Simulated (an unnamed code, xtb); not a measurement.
**Relative energy of two isomers of CH6ClNSi3**

Structure I: `N#C[SiH2][SiH2][SiH2]Cl`, a singlet. Structure II: `N#C[Si@@H]([SiH3])[SiH2]Cl`, a singlet. Both are isolated molecules in the gas phase, relaxed with B3LYP/def2-SVP; each stands in its lowest conformer found.

Runs give these differences E(II) − E(I): GFN2-xTB −0.97 kcal/mol; HF/STO-3G −0.01 kcal/mol (at GFN2-xTB geometries); r2SCAN-D4/def2-SVP +0.24 kcal/mol (at GFN2-xTB geometries).

Task: Estimate which is lower in electronic energy at CCSD(T)/def2-SVP + ΔMP2/def2-TZVPP, and by roughly how much.

Result: Too close to call at this level: CCSD(T)/def2-SVP + ΔMP2/def2-TZVPP gives E(II) − E(I) = +0.20 kcal/mol.

Level by level:

```tsv
level	geometry	E(II) − E(I) (kcal/mol)	departure from the last row (kcal/mol)	job, with rough time for the two
GFN2-xTB	GFN2-xTB	−0.97	−1.17	optimisation
HF/STO-3G	GFN2-xTB	−0.01	−0.21	single point, 0.64 s
r2SCAN-D4/def2-SVP	GFN2-xTB	+0.24	+0.04	single point, 3.9 s
B3LYP/def2-SVP	B3LYP/def2-SVP	+0.09	−0.11	optimisation, 82 s
HF/def2-SVP	B3LYP/def2-SVP	+0.29	+0.09	part of the CCSD(T) run
MP2/def2-SVP	B3LYP/def2-SVP	+0.12	−0.08	part of the CCSD(T) run
CCSD(T)/def2-SVP	B3LYP/def2-SVP	+0.21	+0.01	single point
CCSD(T)/def2-SVP + ΔMP2/def2-TZVPP	B3LYP/def2-SVP	+0.20		single point, 49 s
```

As drawn, both hold the same kinds of bond in the same numbers.

The largest departure from CCSD(T)/def2-SVP + ΔMP2/def2-TZVPP is that of GFN2-xTB, 1.17 kcal/mol. The last row adds to CCSD(T) the change of the MP2 difference between the two basis sets, here −0.01 kcal/mol.

With thermal terms from frequencies at re-optimised GFN2-xTB minima (ideal gas, soft modes damped towards free rotors, one conformer each, 298.15 K, 1 atm): on the last row, ΔE + ΔZPE = +0.04, ΔH = +0.25, ΔG = −0.22 kcal/mol.

The correlated steps freeze 22 core orbitals. Mirror images aren't counted in ΔG. Codes used: unnamed code, xtb 6.7.1; the last row on 2 threads of Intel(R) Xeon(R) Platinum 8375C CPU @ 2.90GHz (Ice Lake) on a shared host.
